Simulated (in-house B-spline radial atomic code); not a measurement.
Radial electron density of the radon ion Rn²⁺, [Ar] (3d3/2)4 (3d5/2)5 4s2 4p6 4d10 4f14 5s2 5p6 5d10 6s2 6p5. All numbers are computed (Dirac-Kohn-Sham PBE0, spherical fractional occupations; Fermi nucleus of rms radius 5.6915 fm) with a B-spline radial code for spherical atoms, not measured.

Caution: exact exchange at fractional occupations of open shells leaves self-interaction of up to several eV.

Columns: r (bohr), 4πr²n(r) (electrons per bohr), bar.

```
0.000362    3.607 #
0.000452    5.064 #
0.000564    7.057 ##
0.000705    9.796 ###
0.000879    13.45 ####
  0.0011     18.4 #####
 0.00137    24.76 #######
 0.00171    33.01 #########
 0.00213    43.26 ############
 0.00266    55.83 ###############
 0.00333     70.6 ###################
 0.00415    86.42 #######################
 0.00518    102.4 ############################
 0.00647    116.4 ###############################
 0.00807    125.9 ##################################
  0.0101    129.1 ###################################
  0.0126    125.5 ##################################
  0.0157    118.4 ################################
  0.0196    113.9 ###############################
  0.0245    119.1 ################################
  0.0305    135.8 #####################################
  0.0381    155.7 ##########################################
  0.0476      163 ############################################
  0.0594    149.7 ########################################
  0.0741    130.5 ###################################
  0.0925    130.2 ###################################
   0.115    146.8 ########################################
   0.144    145.7 #######################################
    0.18    113.2 ###############################
   0.225    91.77 #########################
    0.28    103.9 ############################
    0.35    107.7 #############################
   0.437    76.92 #####################
   0.545     44.8 ############
    0.68    33.55 #########
   0.849    28.47 ########
    1.06    19.15 #####
    1.32    11.13 ###
    1.65    7.125 ##
    2.06     4.73 #
    2.57    2.474 #
    3.21   0.8706 
    4.01   0.1912 
       5  0.02424 
    6.24 0.001493 
    7.79 3.879e-05
```

On this grid the curve has 4 maxima, near 0.0101, 0.0476, 0.115, 0.35 bohr.

The 3d3/2 radial function P(r) = rR(r), positive near the nucleus, with its small component Q(r) (sign convention: Q ≈ (P' + κP/r)/2c):

```json
{"r (bohr)": "0.00333", "P": "0.002946", "Q": "0.008393"}
{"r (bohr)": "0.00518", "P": "0.008389", "Q": "0.01824"}
{"r (bohr)": "0.00807", "P": "0.02437", "Q": "0.0384"}
{"r (bohr)": "0.0126", "P": "0.07079", "Q": "0.07687"}
{"r (bohr)": "0.0196", "P": "0.1965", "Q": "0.1409"}
{"r (bohr)": "0.0305", "P": "0.5044", "Q": "0.228"}
{"r (bohr)": "0.0476", "P": "1.135", "Q": "0.3041"}
{"r (bohr)": "0.0741", "P": "2.048", "Q": "0.2986"}
{"r (bohr)": "0.115", "P": "2.667", "Q": "0.1787"}
{"r (bohr)": "0.18", "P": "2.14", "Q": "0.03487"}
{"r (bohr)": "0.28", "P": "0.8549", "Q": "-0.01192"}
{"r (bohr)": "0.437", "P": "0.1244", "Q": "-0.003892"}
{"r (bohr)": "0.68", "P": "0.004562", "Q": "-0.0001805"}
```

Cost: the run behind this needed 2.3 s of wall time on one thread (processor not recorded).
